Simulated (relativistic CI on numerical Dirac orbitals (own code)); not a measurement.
Judd-Ofelt analysis for Cm5+

Method of calculation: Dirac-Coulomb-Breit CI, KLI orbitals optimised for each configuration, model QED (radiative potential, 1s self-energy scaled to tabulated hydrogen-like ionisation energies), valence Slater integrals scaled by 0.85 (own radial code, finite nucleus).

Configuration 5f5 alone, in intermediate coupling. Take Ω₂ = 5.39, Ω₄ = 2.05, Ω₆ = 4.45 (10⁻²⁰ cm²) and refractive index n = 1.74 as given. A_ED = 64π⁴e²ν³ n(n² + 2)²/[27h(2J + 1)] Σ Ω_λ |U^λ|², in Gaussian units with ν in cm⁻¹, and A_MD is n³ times the free-ion magnetic-dipole rate; a dash marks a rate that is forbidden or under 2 % of the level's free-ion decay.

Emitting level 6H°_11/2 at 12814 cm⁻¹ (radiative decay alone: multiphonon quenching in a host is left out, and the level can lie too high or too low):

```tsv
To	ν (cm⁻¹)	U² squared	U⁴ squared	U⁶ squared	Free-ion A(M1) (s⁻¹)
6H°_5/2	12814	0.0000	0.0109	0.2709	-
6H°_7/2	7823	0.0766	0.1875	0.1334	-
6H°_9/2	3507	0.3080	0.2145	0.0000	3.63
6F°_5/2	3078	0.0000	0.0866	0.1589	-
6F°_3/2	2771	0.0000	0.2498	0.0348	-
6F°_1/2	2123	0.0000	0.0000	0.2743	-
```

(1) Give the rates, branching ratios and the radiative lifetime.

Answers

(1) The rates are:

```tsv
To	λ (nm)	A_ED (s⁻¹)	A_MD (s⁻¹)	β (%)
6H°_5/2	780	761	0	74.7
6H°_7/2	1278	196	0	19.3
6H°_9/2	2852	26.7	19.1	4.5
6F°_5/2	3248	7.6	0	0.7
6F°_3/2	3609	4.18	0	0.4
6F°_1/2	4711	3.44	0	0.3
```

τ_rad = 9.82e-04 s. Computed level positions enter as ν³, so measured ones would change the rates. For the strongest line (780 nm) and an assumed effective width Δλ = 18 nm (300 cm⁻¹), the Füchtbauer-Ladenburg formula σ = λ⁴A/(8πcn²Δλ) gives a peak emission cross-section of 0.68 × 10⁻²⁰ cm². The line to 6H°_9/2 has a large U² element and is therefore hypersensitive to the surroundings through Ω₂.

The run behind this took 0.42 s on one thread (processor not recorded).
